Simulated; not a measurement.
Values are calculated unless marked as measured or tabulated.
All-electron atom: Se33+ in 2p1 (not the ground configuration).

Level of theory: Dirac Kohn-Sham, LDA (Slater exchange, Perdew-Zunger correlation), spin-unpolarised, spherical densities, point nucleus; open shells fill j = l - 1/2 first (a radial shooting solver on a logarithmic mesh with Libxc functionals).

Energy parts (hartree):
part                      energy
total                 -146.45137
kinetic                152.26064
electron-nucleus      -299.63207
Hartree                  3.16434
exchange-correlation    -2.24427

Orbitals (lengths in bohr, moments of r in powers of bohr; r(max) is where P^2 peaks):
2p1/2: occ. 1; eigenvalue (hartree) -144.0121; <r> 0.1436; r(max) 0.1144
2p3/2: occ. 0; eigenvalue (hartree) -141.7231; <r> 0.1467; r(max) 0.1171

The highest occupied level is 2p1/2 at -3918.8 eV. Summed over all electrons, <r^2> = 0.02489 bohr^2, which gives a Langevin (diamagnetic) susceptibility term of -0.0197 x 10^-6 cm^3/mol. The density falls to 0.001 e/bohr^3 at r = 0.51 bohr.

The calculation behind this took 0.03 s (wall time) on one thread (processor not recorded).
